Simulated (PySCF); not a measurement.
# Deuteron quadrupole couplings in SnHMe2(NHEt)

SnHMe2(NHEt), C4H13NSn.
Cartesian coordinates in Å at the PBE0-D3(BJ)/def2-SVP level; atoms count from 1:
```xyz
19
C4H13NSn angstrom
Sn     0.2683    1.0411    0.3212
H      0.2343    1.0361    2.0540
C      2.2376    0.5474   -0.3792
H      2.6028   -0.3695    0.1044
H      2.9398    1.3636   -0.1575
H      2.2047    0.3892   -1.4665
C     -0.4335    2.9255   -0.4301
H      0.2302    3.7387   -0.1033
H     -1.4493    3.1346   -0.0657
H     -0.4493    2.8942   -1.5287
N     -0.9548   -0.3692   -0.5292
C     -0.6651   -1.7808   -0.4040
C     -0.9539   -2.4049    0.9570
H     -1.9460   -0.1811   -0.3968
H     -1.2277   -2.3374   -1.1788
H      0.3984   -1.9415   -0.6563
H     -0.3587   -1.9237    1.7507
H     -0.7246   -3.4830    0.9682
H     -2.0160   -2.2857    1.2254
```

Level: PBE0/pcSseg-1 (def2-TZVP on Sn) (PySCF, non-relativistic but for the core potentials past Kr); Q(2H) = 0.00286 b; rigid geometry, the same for H and D, with no vibrational averaging.

Task: Rank these positions by the coupling χzz of a deuteron there, largest first.
A. H14 (hydrogen on nitrogen)
B. H2 (hydrogen on tin)
C. H16 (hydrogen on carbon)
D. H6 (hydrogen on carbon)
E. H18 (hydrogen on carbon)

Result: A (269 kHz), D (202 kHz), E (195 kHz), C (188 kHz), B (66 kHz).

Task: What are Vzz, η and χzz (234.96 MHz × Q × Vzz) at all hydrogens?

Result: 
| atom | bonded to | bond length (Å) | Vzz (au) | η | χzz (kHz) |
| --- | --- | --- | --- | --- | --- |
| H2 | Sn1 | 1.733 | 0.0982 | 0.00 | 66 |
| H4 | C3 | 1.099 | 0.3018 | 0.03 | 203 |
| H5 | C3 | 1.099 | 0.3017 | 0.03 | 203 |
| H6 | C3 | 1.099 | 0.3003 | 0.04 | 202 |
| H8 | C7 | 1.099 | 0.3015 | 0.03 | 203 |
| H9 | C7 | 1.099 | 0.3017 | 0.03 | 203 |
| H10 | C7 | 1.099 | 0.3005 | 0.03 | 202 |
| H14 | N11 | 1.018 | 0.4002 | 0.18 | 269 |
| H15 | C12 | 1.107 | 0.2760 | 0.03 | 185 |
| H16 | C12 | 1.105 | 0.2793 | 0.05 | 188 |
| H17 | C13 | 1.103 | 0.2891 | 0.03 | 194 |
| H18 | C13 | 1.102 | 0.2908 | 0.02 | 195 |
| H19 | C13 | 1.102 | 0.2912 | 0.02 | 196 |

Task: Average by the element that carries the hydrogen.

Result: on Sn: 66 kHz over 1 position, mean bond length 1.733 Å; on C: 198 kHz over 11 positions, mean bond length 1.101 Å; on N: 269 kHz over 1 position, mean bond length 1.018 Å.

Task: How does χzz go with the bond length over the 11 C–H bonds?

Result: A straight-line fit has a slope of -22.4 kHz for each 0.01 Å, with a correlation coefficient of -0.99, over lengths from 1.099 to 1.107 Å. The longer bonds have the smaller couplings here.

Task: Give the 2H NMR doublet splittings at H17 for a magnetic field along the z, y and x axes of the gradient: 3χ/2, 3χ(1 + η)/4, 3χ(1 − η)/4.

Result: With |χ| = 194.3 kHz and η = 0.027: 291, 150 and 142 kHz, to first order and without motion.

The structure is a single PBE0-D3(BJ)/def2-SVP conformer in the gas phase; no vibrational or solvent corrections. Atoms past krypton carry effective core potentials; spin–orbit coupling is left out. These gradients aren't converged with respect to the basis.

The PBE0/pcSseg-1 Sn:def2-TZVP NMR shielding run behind this (19 atoms in its input) took 1.8 min of wall time on one thread of Intel Xeon at 2.5 GHz, with a peak memory of 1 GiB. The host was shared, so the time is rough.
